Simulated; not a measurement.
A geometry optimisation was started from the structure below. [GeI2]+, multiplicity 2.

```xyz
3

Ge    -0.0126    -0.0133     1.0992
I      1.0458    -1.7233    -0.5544
I     -1.0333     1.7366    -0.5448
```
Charge +1, spin multiplicity 2.

Where does a relaxation with PBE/def2-TZVP with def2 ECPs, unrestricted take it?

After 5 energy evaluations the energy has fallen by 0.244 eV and the intended bonds are there, in a shape that is bent, 122°. The end point (C2v): minimum.

Final geometry:
Bonds (Å): Ge1–I2 2.480, Ge1–I3 2.480; angles (°): I2–Ge1–I3 122.0.

No other multiplicity that converged ends lower. At the end point <S²> = 0.75. Spin–orbit coupling is left out, which matters for heavy atoms. Bonds are judged by distance (1.2 times the sum of covalent radii, 1.32 for bridging hydrogen, 1.5 where pieces are held stiffly; atoms across a flat four-ring of two O, N, S or halogen bridges, and doubly bridged s-block atoms, are not joined).
